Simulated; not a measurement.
C2H7BOSi can be A, `BOC(=C)[SiH3]`, or B, `COB1C[SiH2]1`.

Gas-phase electronic energies from the program, PBE0-D4/def2-TZVP geometries. CBS: MP2 limit from def2 TZ/QZ plus the TZ coupled-cluster correction, frozen cores. DFT in def2-TZVPP. B3LYP here is the variant with VWN-RPA as its local correlation; programs differ in this. Each species was taken in one conformer, which may not be the lowest.

Task: Which is lower in electronic energy at CCSD(T)/CBS, and by how much? (An estimate is asked.)

Result: the program gave: A, by 41.4 kJ/mol.

Task: Give E(B) − E(A) in kJ/mol with PBE0-D4, ωB97M-V, B3LYP-D4, r2SCAN-D4, CCSD(T)/def2-TZVPP, MP2/def2-TZVPP, CCSD/def2-TZVPP. (Best estimate.)

Result: The calculation gave: PBE0-D4 18.0, ωB97M-V 36.7, B3LYP-D4 46.0, r2SCAN-D4 24.4, CCSD(T)/def2-TZVPP 42.9, MP2/def2-TZVPP 38.8, CCSD/def2-TZVPP 43.9. None reverses the order clearly.

Largest T1 diagnostic: 0.014.

In def2-TZVPP, CCSD(T) changes the Hartree–Fock value by −27.9 kJ/mol (the triples alone add −1.1 kJ/mol) and MP2 changes it by −31.9 kJ/mol. The D4 term adds +4.8 kJ/mol with B3LYP and +2.4 kJ/mol with PBE0; it sums over pairs of atoms, weighted by their polarisabilities, and B3LYP, whose exchange is more repulsive, gets the larger term.

Wall times of runs on species here (12 atoms): PBE0-D4/def2-TZVPP single point (2 runs), 2.8 s each; B3LYP-D4/def2-TZVPP single point (2 runs), 4.6 to 4.7 s each; wB97M-V/def2-TZVPP single point (2 runs), 8 to 9 s each; CCSD(T)/def2-TZVPP single point (2 runs), 64 s to 2 min each. They ran on 4 threads of AMD EPYC 7B13 or Intel Xeon 6975P-C. The hosts were shared with other jobs. The program was a development build.
